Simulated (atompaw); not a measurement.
**Logarithmic derivatives: Yb (Z = 70), PAW (atompaw)**

Yb, PAW, made with atompaw 4.2.0.5 (LDA (PW92), scalar-relativistic). Core [Kr] 4d10 4f13, reference 5s2 5p6 5d0 6s0 6p0 (charge +3). Waves: 5s (bound): rc 2.20 bohr; 6s (bound, empty): rc 3.00 bohr; 5p (bound): rc 2.00 bohr; 6p (bound, empty): rc 3.00 bohr; 5d (bound, empty): rc 3.00 bohr; 5d channel at -1.5 Ry: rc 3.00 bohr. Local part: bessel scheme, radius 2.45 bohr. Core correction: smooth core density matched at 2.95 bohr. Augmentation charge: sinc compensation charge, radius 3.00 bohr; PAW radius 3.00 bohr; waves and projectors: custom polynom vanderbiltortho.

The phase is arctan(r·u′/u) with u = r·R(r), unwrapped; energies in Ry, scanned from -8 to 5 Ry. A pole is an energy at which the radial function vanishes at the test radius. The pseudo phase is shifted by a multiple of π to meet the all-electron one at the reference energy, and phase errors are pseudo minus all-electron; the curves can meet again beyond the range given. Levels narrower than the energy grid can be missing from the lists of poles.

```tsv
channel	radius (bohr)	reference energy (Ry)	poles, all-electron	poles, pseudo	unbroken range about the reference energy with phases within 0.05 rad	phase error 1 Ry above the reference energy (rad)
s	3.00	-1.78	-6.31, -0.22	-6.31, -0.25	below 1.7	-0.002
p	3.00	-1.31	-4.16, 1.09	-4.16, 1.05	below 3.5	-0.002
d	3.00	-1.86	-1.47, 3.41	-1.47, 3.81	below 0.5	+0.000
```

Phases in the s channel:

| E (Ry) | all-electron | pseudo |
| --- | --- | --- |
| -8.00 | 1.429 | 1.429 |
| -7.52 | 1.421 | 1.421 |
| -7.04 | 1.412 | 1.411 |
| -6.56 | 1.391 | 1.391 |
| -6.08 | -1.729 | -1.729 |
| -5.60 | -1.751 | -1.752 |
| -5.12 | -1.769 | -1.770 |
| -4.64 | -1.791 | -1.792 |
| -4.16 | -1.821 | -1.821 |
| -3.68 | -1.864 | -1.865 |
| -3.20 | -1.937 | -1.938 |
| -2.72 | -2.089 | -2.091 |
| -2.24 | -2.567 | -2.569 |
| -1.76 | -3.891 | -3.891 |
| -1.28 | -4.441 | -4.442 |
| -0.80 | -4.613 | -4.615 |
| -0.32 | -4.699 | -4.702 |
| 0.16 | -4.758 | -4.763 |
| 0.64 | -4.808 | -4.818 |
| 1.12 | -4.862 | -4.880 |
| 1.60 | -4.932 | -4.973 |
| 2.08 | -5.051 | -5.169 |
| 2.56 | -5.337 | -5.886 |
| 3.04 | -6.319 | -7.200 |
| 3.52 | -7.285 | -7.564 |
| 4.00 | -7.561 | -7.691 |
| 4.48 | -7.674 | -7.758 |
| 4.96 | -7.736 | -7.801 |

Cost: the atompaw run behind this took 12 s (wall time) on one thread (processor not recorded).
